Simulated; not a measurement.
Species: Tl6+. Configuration: [Xe] 4f14 5d6 6d1 (not the ground configuration). All-electron calculation, Dirac Kohn-Sham, PBE, spin-unpolarised, spherical densities, finite nucleus; open shells are shared between the two j in proportion to 2j + 1; Fermi nuclear charge, rms radius 5.4759 fm. Program: a radial shooting solver on a logarithmic mesh with Libxc functionals.

Unscreened Slater integrals over Kohn-Sham orbitals (cm^-1). Large and small components are both included.

| integral | value |
|---|---|
| F0(6d5/2,6d5/2) | 71696 |
| F2(6d5/2,6d5/2) | 39108 |
| F4(6d5/2,6d5/2) | 27085 |
| F0(6d5/2,6d3/2) | 72252 |
| F2(6d5/2,6d3/2) | 39404 |
| G2(6d5/2,6d3/2) | 39353 |
| G4(6d5/2,6d3/2) | 27252 |
| F0(6d5/2,5d5/2) | 89021 |
| F2(6d5/2,5d5/2) | 26319 |
| F4(6d5/2,5d5/2) | 12896 |
| G0(6d5/2,5d5/2) | 5836.1 |
| G2(6d5/2,5d5/2) | 7914.4 |
| G4(6d5/2,5d5/2) | 6810.6 |
| F0(6d5/2,5d3/2) | 89348 |
| F2(6d5/2,5d3/2) | 25851 |
| G2(6d5/2,5d3/2) | 7966.3 |
| G4(6d5/2,5d3/2) | 6790.4 |
| F0(6d3/2,6d3/2) | 72828 |
| F2(6d3/2,6d3/2) | 39747 |
| F0(6d3/2,5d5/2) | 90174 |
| F2(6d3/2,5d5/2) | 27003 |
| G2(6d3/2,5d5/2) | 7922.1 |
| G4(6d3/2,5d5/2) | 6867.7 |
| F0(6d3/2,5d3/2) | 90507 |
| F2(6d3/2,5d3/2) | 26514 |
| G0(6d3/2,5d3/2) | 5871.7 |
| G2(6d3/2,5d3/2) | 7939.2 |
| F0(5d5/2,5d5/2) | 162240 |
| F2(5d5/2,5d5/2) | 86611 |
| F4(5d5/2,5d5/2) | 58620 |
| F0(5d5/2,5d3/2) | 164190 |
| F2(5d5/2,5d3/2) | 87559 |
| G2(5d5/2,5d3/2) | 87425 |
| G4(5d5/2,5d3/2) | 59175 |
| F0(5d3/2,5d3/2) | 166240 |
| F2(5d3/2,5d3/2) | 88670 |

Cost: the run behind this took 0.13 s on one thread (processor not recorded).
